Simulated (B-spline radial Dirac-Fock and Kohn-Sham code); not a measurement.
# Bk⁶⁷⁺: scattering cross sections and density moments

System: berkelium as Bk⁶⁷⁺, [Ar] 3d10 4s2.

These are calculated numbers from a radial atomic solver; the model is Dirac-Fock orbitals of the configuration average with a finite nucleus.

```
Sum of ⟨r⟩                          : 3.288 bohr
Sum of ⟨r²⟩                         : 0.5356 bohr²
Sum of ⟨1/r⟩                        : 704.01 per bohr
Langevin diamagnetic susceptibility : -0.424 × 10⁻⁶ cm³/mol
Lamb shielding (α²/3)Σ⟨1/r⟩         : 12500 ppm
```

Coherent scattering is the Thomson cross section weighted by f₀², without anomalous dispersion; incoherent scattering is Klein-Nishina weighted by S. The Lamb formula is the non-relativistic shielding expression. Electron correlation is left out. A dash stands where the photon energy is too low for the impulse approximation behind that column.

| hν (keV) | coherent (b) | incoherent (b) | incoherent per electron (b) |
| --- | --- | --- | --- |
| 1 | 598.2 | – | – |
| 2 | 596.7 | – | – |
| 5 | 586.2 | – | – |
| 10 | 551.4 | – | – |
| 30 | 338.8 | 3.800 | 0.127 |
| 50 | 195.5 | 6.059 | 0.202 |
| 100 | 74.27 | 8.731 | 0.291 |
| 500 | 4.812 | 7.954 | 0.265 |

Incoherent scattering overtakes coherent scattering between 100 and 500 keV.
